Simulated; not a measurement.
A set of 12 reactions (redistribution), with CCSD(T)/CBS values in kJ/mol:

```tsv
reaction	ΔE
`[F][Sn]([F])([F])[GeH3]` + `CO[SiH](O)O` → `O[SiH](O)[O][GeH3]` + `[CH3][Sn]([F])([F])[F]`	-79.6
`C=[C]1[O][AlH]1` + `C=N[SiH]([SiH3])Cl` → `C=[N][Al]1[O][C]1=C` + `[SiH3][SiH2]Cl`	-7.8
`OB(Cl)C[SiH3]` + `C[O][GaH2]` → `COB(O)Cl` + `[SiH3][CH2][GaH2]`	-41.7
`[OH][Ga]([F])[Br]` + `[SiH3]O/C=C\S` → `[OH][Ga]([F])[SH]` + `[SiH3]O/C=C\Br`	46.7
`O[Si@H](F)N[Si@H](O)Cl` + `CO[Si](O)(F)F` → `CO[SiH](O)Cl` + `O[SiH](F)N[Si](O)(F)F`	0.6
`[NH2][Al]([F])[SH]` + `[Cl][GeH]([Cl])[Br]` → `[NH2][Al]([F])[Br]` + `[SH][GeH]([Cl])[Cl]`	-22.2
`NC(=O)[SiH](F)Cl` + `[NH2][GaH][Br]` → `NC(=O)[SiH2]F` + `[NH2][Ga]([Cl])[Br]`	-8.9
`[SiH3]C#C[SiH2]Cl` + `CN[SiH](O)O` → `O[SiH](O)N[SiH2]Cl` + `CC#C[SiH3]`	-101.9
`[F][SnH2][AsH2]` + `CC[Se]C` → `C[Se][AsH2]` + `C[CH2][SnH2][F]`	3.9
`BN[SiH2]C=C` + `F[SiH](F)N[SiH](Cl)Cl` → `C=C[SiH2]N[SiH](Cl)Cl` + `BN[SiH](F)F`	-2.1
`N[BH][SbH2]` + `N[SiH2]CO` → `OC[SiH2][SbH2]` + `NBN`	-69.4
`O=CBBr` + `[SiH3]C1=C[SiH2]1` → `O=CB[SiH3]` + `BrC1=C[SiH2]1`	162.0
```

Calculated with an electronic-structure code (gas phase, PBE0-D4/def2-TZVP geometries, no zero-point term in ΔE). CBS: MP2 limit from def2 TZ/QZ plus the TZ coupled-cluster correction, frozen cores. This one scheme is used for every species. Double bonds are as drawn, so ΔE can hold a change between cis and trans. DFT in def2-TZVPP. B3LYP here is the variant with VWN-RPA as its local correlation; programs differ in this. def2 core potentials past Kr. For As, Br, Ga, Ge, Sb, Se, Sn outer-core shells are correlated without core-valence functions, which leaves a few kJ/mol of doubt a bond. Scalar relativity is left out up to krypton. One conformer a species, not always the lowest.

Problem. Give the mean, mean absolute and largest difference (level minus CCSD(T)/CBS, kJ/mol) for: PBE-D4, PBE0-D4, B3LYP-D4, ωB97M-V, B2PLYP, PBE, r2SCAN, PBE0, B3LYP, CCSD/def2-TZVPP, HF/def2-QZVPP, MP2/def2-QZVPP, HF/CBS(def2), CCSD/CBS(def2). (Best estimate.)

Solution. The calculation gave: 
| level | mean | mean absolute | largest |
| --- | --- | --- | --- |
| PBE-D4 | -0.1 | 7.2 | -30.0 |
| PBE0-D4 | -0.4 | 4.5 | 15.9 |
| B3LYP-D4 | 0.0 | 3.9 | 14.5 |
| ωB97M-V | 0.4 | 2.0 | 6.5 |
| B2PLYP | 0.0 | 2.7 | -6.2 |
| PBE | 0.2 | 7.8 | -30.7 |
| r2SCAN | -0.8 | 5.1 | -18.0 |
| PBE0 | -0.1 | 4.8 | 16.9 |
| B3LYP | 0.5 | 5.0 | 16.4 |
| CCSD/def2-TZVPP | -0.6 | 2.1 | -4.8 |
| HF/def2-QZVPP | 0.2 | 6.4 | 23.2 |
| MP2/def2-QZVPP | -0.4 | 1.9 | -8.5 |
| HF/CBS(def2) | 0.3 | 6.4 | 23.2 |
| CCSD/CBS(def2) | 0.1 | 1.2 | 5.4 |

The largest T1 diagnostic in the set is 0.021, for `O=CB[SiH3]` (customary mark 0.02).

CCSD(T)/CBS is a level of theory with its own doubt, and the functionals carry their triple-zeta basis error, so these figures describe this set and don't rank the functionals.

Wall times of runs on species here (5 to 14 atoms): PBE-D4/def2-TZVPP single point (48 runs), 1.4 to 8 s each on 2 to 4 threads, plus one NVIDIA H100 GPU for 5 of the runs; B3LYP-D4/def2-TZVPP single point (48 runs), 2 to 11 s each on 2 to 4 threads, plus one NVIDIA H100 GPU for 5 of the runs; wB97M-V/def2-TZVPP single point (48 runs), 2.8 to 30 s each on 2 to 4 threads, plus one NVIDIA H100 GPU for 5 of the runs; CCSD(T)/def2-QZVPP single point (4 runs), 12 to 23 s each on one NVIDIA H100 GPU, with 2 threads; PBE0-D4/def2-TZVP relaxation (48 runs), 13 s to 2.3 min each on 2 to 4 threads, plus one NVIDIA H100 GPU for 9 of the runs; PBE0-D4/def2-TZVP vibrational analysis (33 runs), 60 s to 5.9 min each on 2 to 4 threads, plus one NVIDIA H100 GPU for one of the runs. They ran on various AMD EPYC, Arm Neoverse and Intel Xeon processors (where recorded). Some hosts and some GPUs were shared, and the program was a development build.
